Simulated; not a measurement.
Reactions of `CB[SiH2][SiH2][AlH2]`.

Gas-phase electronic energies from the program, PBE0-D4/def2-TZVP geometries. CCSD(T)/CBS adds triple-zeta CCSD(T) − MP2 to the extrapolated MP2 energy (def2 sets, frozen cores). This one scheme is used for every species. DFT in def2-TZVPP. For Ga outer-core shells are correlated without core-valence functions, which leaves a few kJ/mol of doubt a bond. Scalar relativity is left out up to krypton. One conformer a species, not always the lowest. Close contacts that the SMILES don't draw, and that count in the energies: S···Al 2.52 Å in `[AlH2][SiH2]CS[SiH3]`.

```
                                                                                         reaction  ωB97X-V (kcal/mol)  PBE0-D4 (kcal/mol)  CCSD(T)/CBS(def2) (kcal/mol)
                  `CB[SiH2][SiH2][AlH2]` + `[CH3][GaH2]` → `CB[CH2][GaH2]` + `[AlH2][SiH2][SiH3]`               -10.5                -9.6                         -11.2
                                     `CB[SiH2][SiH2][AlH2]` + HCl → `CBCl` + `[AlH2][SiH2][SiH3]`               -27.2               -25.2                         -26.4
                                   `CB[SiH2][SiH2][AlH2]` + CH₃OH → `CO[SiH2][AlH2]` + `CB[SiH3]`               -13.5                -8.1                         -12.4
                                  `CB[SiH2][SiH2][AlH2]` + `NCS` → `CBSCN` + `[AlH2][SiH2][SiH3]`               -29.8               -29.5                         -29.9
                      `CB[SiH2][SiH2][AlH2]` + `OCS[SiH3]` → `[AlH2][SiH2]CS[SiH3]` + `CB[SiH2]O`               -40.0               -37.5                         -41.6
                    `CB[SiH2][SiH2][AlH2]` + `C#[C][AlH2]` → `CB[SiH2][AlH2]` + `C#C[SiH2][AlH2]`                 8.6                 8.0                           8.8
                           `CB[SiH2][SiH2][AlH2]` + `C=CCl` → `C=[CH][AlH2]` + `CB[SiH2][SiH2]Cl`               -33.1               -29.5                         -33.7
`CB[SiH2][SiH2][AlH2]` + `O[SiH]([SiH3])[GaH2]` → `[AlH2][SiH2][SiH2][GaH2]` + `CB[SiH](O)[SiH3]`                -1.3                -1.4                          -1.4
                          `CB[SiH2][SiH2][AlH2]` + `O=C(O)O` → `CBOC(=O)O` + `[AlH2][SiH2][SiH3]`               -30.3               -27.1                         -30.1
                            `CB[SiH2][SiH2][AlH2]` + `[AlH3]` → `CB[SiH2][AlH2]` + `[AlH2][SiH3]`                 1.0                 0.8                           0.9
```

Largest T1 diagnostic: 0.014, for `CBOC(=O)O`.

Wall times of runs on species here (2 to 15 atoms): PBE0-D4/def2-TZVPP single point (27 runs), 0.2 to 7.5 s each; wB97X-V/def2-TZVPP single point (27 runs), 0.6 to 17 s each; PBE0-D4/def2-TZVP relaxation (27 runs), 0.65 s to 3.2 min each; PBE0-D4/def2-TZVP vibrational analysis (21 runs), 1.5 s to 5.3 min each; CCSD(T)/def2-TZVPP single point (27 runs), 0.25 s to 20 min each. They ran on 2 to 4 threads of various Arm Neoverse and Intel Xeon processors (where recorded). Some hosts were shared with other jobs. The program was a development build.
